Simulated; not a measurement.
C$_{4}$H$_{12}$AlFO, singlet, at a GFN2-xTB geometry (such geometries of metal compounds can be far from the true shape), with bond 16-11 at 2.4 times its length; SC-NEVPT2/STO-3G, CASSCF(4,6).

Here is a job for the program.
Input:
```yaml
crystal:
  periodic: [false, false, false]
  atoms:
    - {symbol: Al, position_ang: [-0.08225796, 0.80210892, 0.33859802]}
    - {symbol: F, position_ang: [1.43236446, 1.38541543, -0.05950380]}
    - {symbol: C, position_ang: [-0.39350755, 0.32821440, 2.26332880]}
    - {symbol: H, position_ang: [-1.43933050, 0.10364766, 2.49011801]}
    - {symbol: H, position_ang: [-0.13161892, 1.17411786, 2.90466070]}
    - {symbol: H, position_ang: [0.19244814, -0.51591645, 2.64160931]}
    - {symbol: C, position_ang: [-1.60712963, 1.44733677, -0.79481623]}
    - {symbol: H, position_ang: [-2.53943189, 0.89094604, -0.66417065]}
    - {symbol: H, position_ang: [-1.39454326, 1.44439207, -1.86897328]}
    - {symbol: H, position_ang: [-1.85014980, 2.48453013, -0.54995600]}
    - {symbol: C, position_ang: [1.36146669, -1.43018358, -1.19123186]}
    - {symbol: O, position_ang: [0.24770358, -0.97710993, -0.45380702]}
    - {symbol: C, position_ang: [-0.77247980, -1.93571138, -0.31662808]}
    - {symbol: H, position_ang: [1.06624629, -1.70557933, -2.20815407]}
    - {symbol: H, position_ang: [2.06824589, -0.60489445, -1.22609615]}
    - {symbol: H, position_ang: [2.47323707, -3.49765316, -0.01381929]}
    - {symbol: H, position_ang: [-0.40442542, -2.82356098, 0.20641628]}
    - {symbol: H, position_ang: [-1.16712162, -2.22756355, -1.29443313]}
    - {symbol: H, position_ang: [-1.55867651, -1.46570270, 0.26992278]}
basis:
  gaussian:
    orbitals: STO-3G
magnetization: {spin_polarized: false}
correlation: {method: sc_nevpt2, electrons: all, active_space: {window: {electrons: 4, orbitals: 6}}}
```

Predict the main parts of the log of this run.


```
Functional definition: HF
687 factors; integrals over basis functions are off by at most 6.4e-5 eV
mean field evaluation 1: about -15427.6149 eV, gradient 3.4e1 eV
mean field evaluation 2: about -15427.8792 eV, gradient 3.4e1 eV
mean field evaluation 4: about -15435.8927 eV, gradient 5.1e0 eV
mean field evaluation 8: about -15436.0327 eV, gradient 8.0e-4 eV
mean field -15436.03271437 eV, -567.2637393345 hartree, gradient 2.4e-6 eV, S^2 0.000000; 0 other end points of the search recorded, 0 dependent functions left out; unrestricted orbitals would lower it
reference -15436.03271437 eV, -567.2637393345 hartree; 33, 33 occupied and 18, 18 virtual orbitals, 687 factors
state -15441.44760860 eV, -567.4627330269 hartree
state -15441.44760860 eV, -567.4627330269 hartree; corrected -15448.72652140 eV, -567.7302281386 hartree
state -15441.30736140 eV, -567.4575790374 hartree
state -15441.30736140 eV, -567.4575790374 hartree; corrected -15448.73054778 eV, -567.7303761054 hartree
state -15441.30736140 eV, -567.4575790374 hartree; corrected -15448.73054778 eV, -567.7303761054 hartree
the orbitals are reached from a further start. From the first start the search ends at -15441.44759983 eV, -567.4627327048 hartree
WARN: the results are in doubt because another end's mean lies 0.140 eV lower, and its corrected mean 0.004 eV higher
Total energy: -15448.73054778 eV, -567.7303761054 hartree
In doubt: another end's mean lies 0.140 eV lower, and its corrected mean 0.004 eV higher
```
